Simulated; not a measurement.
Born–Oppenheimer molecular dynamics of C2H7FSi2 (12 atoms, charge 0, multiplicity 1). It starts from a relaxed structure.

Method: RKS PBE0/STO-3G.

- ensemble: NVT, Langevin thermostat
- time step: 0.5 fs
- steps asked: 266
- set temperature: 500 K
- friction: 0.02 /fs
- seed: 419756

First frame:

```xyz
12
Properties=species:S:1:pos:R:3
F 1.261 1.007 1.984
C 0.187 0.554 1.205
Si 0.196 -1.239 0.509
C -0.409 -0.559 -1.140
Si -0.035 1.204 -0.592
H -0.758 0.718 1.768
H 1.528 -1.794 0.420
H -0.671 -2.192 1.169
H 0.139 -0.903 -2.019
H -1.472 -0.738 -1.313
H 1.197 1.706 -1.157
H -1.084 2.179 -0.800
```

Problem. What does the run give?

Solution. All steps were run.

```yaml
steps_done: 266
time_covered: 133 fs
mean_temperature_over_the_second_half: 364 K
spread_of_the_potential_energy_over_the_second_half: 9.3 meV per atom
mean_potential_energy_of_the_second_half_above_the_start: 37.3 meV per atom
```

The mean temperature of the second half is 27 % below the set value. A run of 0.13 ps of so small a system gives no equilibrium averages. Limits of this set-up: minimal basis.

Problem. What happens to the structure?

Solution. The same pairs are bonded in the first frame and the last. Pairs count as bonded within 1.25 times the sum of covalent radii (0.12 Å more for H–H). Another seed would give other details.

Problem. How do temperature and energy run in time?

Solution. 
```tsv
time (fs)	T (K)	potential energy less start (eV)
0.0	458	0.000
11.0	375	0.430
22.0	326	0.568
33.0	336	0.518
44.0	270	0.534
55.0	199	0.555
66.0	372	0.397
77.0	300	0.394
88.0	420	0.238
99.0	341	0.459
110.0	410	0.517
121.0	244	0.672
132.0	421	0.414
```

The run took 6.2 min on 1 thread of Intel(R) Xeon(R) Platinum 8488C (Sapphire Rapids), on a shared host, peak memory 0.11 GiB.
